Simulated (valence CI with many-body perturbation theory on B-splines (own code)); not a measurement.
Results of a calculation; reference values are marked as such.
**Level structure of Md18+**

Method: relativistic CI+MBPT: five valence electrons over a frozen Dirac-Fock core [Xe] 4f14 5d10, radial functions for each j: 7 s, 7 p, 7 d, 7 f, 4 g, 2 h, with the one-electron correlation potential Σ1, the two-electron term Σ2, the three-electron term Σ3, Breit, model QED; selected CI, second order for the rest, scaled by the run's own slope (own B-spline code, finite nucleus).

No measured levels were compared; by estimate terms of the open shell hold to a few per cent of their energy, and close levels can change places; configurations with another count of f electrons can be misplaced by thousands of cm⁻¹. Among the levels kept, up to 1400 cm⁻¹ of a level comes from second order outside the variational space, and about a tenth of that is noise between levels of different J, which matters for small intervals.

Levels 91 to 135 of 227, with energies above the lowest level, (5f5/2^3 6s^2) J=9/2. "Leading %" is the weight of the configuration and term that name the level; weights of strongly mixed levels are sums over their largest components and can fall short. In the jj column 3d3/2^4 stands for four electrons in 3d with j = 3/2.

```csv
No.,Configuration,Term,J,E (eV),Leading %,g,Second component,Leading jj
91,5f4 6s,4M,15/2,30.302,43,0.946,18 % 5f4 6s 2L,5f5/2^3 5f7/2 6s (77 %)
92,5f4 6s,6F,9/2,30.349,39,1.299,30 % 5f4 6s 6G,5f5/2^2 5f7/2^2 6s (50 %)
93,5f4 6s,4G,5/2,30.367,49,0.812,14 % 5f4 6s 4F,5f5/2^3 5f7/2 6s (69 %)
94,5f4 6s,4F,3/2,30.385,30,0.557,28 % 5f4 6s 2D,5f5/2^3 5f7/2 6s (68 %)
95,5f4 6s,2F,5/2,30.619,21,1.122,20 % 5f4 6s 6F,5f5/2^3 5f7/2 6s (47 %)
96,5f4 6s,4P,3/2,30.967,20,1.146,19 % 5f4 6s 4F,5f5/2^3 5f7/2 6s (67 %)
97,5f4 6s,4I,9/2,31.073,22,1.049,12 % 5f4 6s 4F,5f5/2^3 5f7/2 6s (71 %)
98,5f3 6s 6p,6G,3/2,31.265,27,0.672,21 % 5f3 6s 6p 4F,5f5/2^3 6s 6p1/2 (57 %)
99,5f3 6s 6p,4H,7/2,31.308,42,0.630,36 % 5f3 6s 6p 6I,5f5/2^3 6s 6p1/2 (76 %)
100,5f4 6s,2K,13/2,31.403,33,1.004,22 % 5f4 6s 4K,5f5/2^3 5f7/2 6s (55 %)
101,5f4 6s,4L,15/2,31.464,26,1.045,24 % 5f4 6s 6I,5f5/2^3 5f7/2 6s (48 %)
102,5f4 6s,6G,11/2,31.529,25,1.221,24 % 5f4 6s 6F,5f5/2^2 5f7/2^2 6s (54 %)
103,5f4 6s,6I,17/2,31.599,35,1.102,33 % 5f4 6s 4M,5f5/2^2 5f7/2^2 6s (46 %)
104,5f4 6s,6D,3/2,31.754,56,1.704,23 % 5f4 6s 4P,5f5/2^3 5f7/2 6s (71 %)
105,5f4 6s,6G,9/2,31.777,20,1.070,10 % 5f3 6s 6p 4H,5f5/2^3 6s 6p1/2 (38 %)
106,5f4 6s,4I,11/2,31.848,38,1.086,19 % 5f4 6s 6G,5f5/2^2 5f7/2^2 6s (60 %)
107,5f4 6s,6D,7/2,31.855,24,1.310,20 % 5f4 6s 4D,5f5/2^2 5f7/2^2 6s (51 %)
108,5f4 6s,4I,9/2,31.932,13,1.008,11 % 5f3 6s 6p 4H,5f5/2^3 6s 6p1/2 (30 %)
109,5f3 6s 6p,6H,5/2,31.990,22,0.910,14 % 5f4 6s 6D,5f5/2^3 6s 6p1/2 (38 %)
110,5f4 6s,4H,9/2,32.060,20,1.132,11 % 5f4 6s 6F,5f5/2^2 5f7/2^2 6s (52 %)
111,5f4 6s,4G,7/2,32.072,19,1.029,16 % 5f4 6s 4H,5f5/2^3 5f7/2 6s (62 %)
112,5f4 6s,6D,5/2,32.080,29,1.190,13 % 5f4 6s 4F,5f5/2^3 5f7/2 6s (32 %)
113,5f4 6s,6G,13/2,32.230,34,1.186,20 % 5f4 6s 4H,5f5/2^2 5f7/2^2 6s (39 %)
114,5f3 6s 6p,4K,11/2,32.269,12,1.028,11 % 5f3 6s 6p 6I,5f5/2^2 5f7/2 6s 6p1/2 (43 %)
115,5f4 6s,2G,7/2,32.421,29,1.055,26 % 5f4 6s 4G,5f5/2^2 5f7/2^2 6s (57 %)
116,5f4 6s,2D,3/2,32.505,24,0.966,14 % 5f4 6s 6F,5f5/2^2 5f7/2^2 6s (58 %)
117,5f4 6s,4P,1/2,32.542,56,1.651,18 % 5f4 6s 4D,5f5/2^2 5f7/2^2 6s (84 %)
118,5f3 6s 6p,6K,13/2,32.562,29,1.104,16 % 5f3 6s 6p 6I,5f5/2^2 5f7/2 6s 6p1/2 (52 %)
119,5f4 6s,2D,5/2,32.615,22,1.043,14 % 5f4 6s 6F,5f5/2^2 5f7/2^2 6s (53 %)
120,5f4 6s,4F,9/2,32.680,29,1.123,13 % 5f4 6s 4H,5f5/2^2 5f7/2^2 6s (52 %)
121,5f4 6s,4I,11/2,32.722,35,1.082,14 % 5f4 6s 4H,5f5/2^2 5f7/2^2 6s (57 %)
122,5f4 6s,4I,13/2,32.788,41,1.042,22 % 5f4 6s 4L,5f5/2^2 5f7/2^2 6s (78 %)
123,5f3 6s 6p,6G,5/2,32.796,20,0.969,11 % 5f4 6s 6G,5f5/2^2 5f7/2 6s 6p1/2 (30 %)
124,5f3 6s 6p,4H,9/2,33.030,8,1.048,7 % 5f4 6s 4F,5f5/2^2 5f7/2 6s 6p1/2 (55 %)
125,5f4 6s,6D,5/2,33.069,22,1.445,16 % 5f4 6s 2D,5f5/2^2 5f7/2^2 6s (57 %)
126,5f4 6s,4F,3/2,33.081,25,1.113,14 % 5f3 6s 6p 6P,5f5/2^2 5f7/2^2 6s (35 %)
127,5f4 6s,4I,15/2,33.202,30,1.036,27 % 5f4 6s 4M,5f5/2^2 5f7/2^2 6s (91 %)
128,5f4 6s,4M,19/2,33.221,59,1.096,35 % 5f4 6s 4L,5f5/2^2 5f7/2^2 6s (94 %)
129,5f4 6s,4H,7/2,33.272,29,0.929,12 % 5f4 6s 4G,5f5/2^2 5f7/2^2 6s (55 %)
130,5f4 6s,4F,3/2,33.292,17,1.043,17 % 5f3 6s 6p 6P,5f5/2^2 5f7/2 6s 6p1/2 (36 %)
131,5f4 6s,4H,11/2,33.393,50,1.116,17 % 5f4 6s 4I,5f5/2^2 5f7/2^2 6s (64 %)
132,5f3 6s 6p,4D,1/2,33.439,39,0.324,26 % 5f3 6s 6p 6F,5f5/2^3 6s 6p1/2 (64 %)
133,5f4 6s,4L,17/2,33.452,52,1.068,33 % 5f4 6s 2L,5f5/2^2 5f7/2^2 6s (87 %)
134,5f4 6s,4G,5/2,33.541,14,0.894,12 % 5f3 6s 6p 6H,5f5/2^2 5f7/2^2 6s (42 %)
135,5f3 6s 6p,6H,7/2,33.548,21,0.970,15 % 5f3 6s 6p 4H,5f5/2^2 5f7/2 6s 6p1/2 (74 %)
```

Where two levels of one J and parity lie close, their mixing, g and order are uncertain.

Time and hardware: the calculation behind this took 27 min of wall time on one thread of Intel Xeon at 2.3 GHz. The host was shared, so the time is rough.
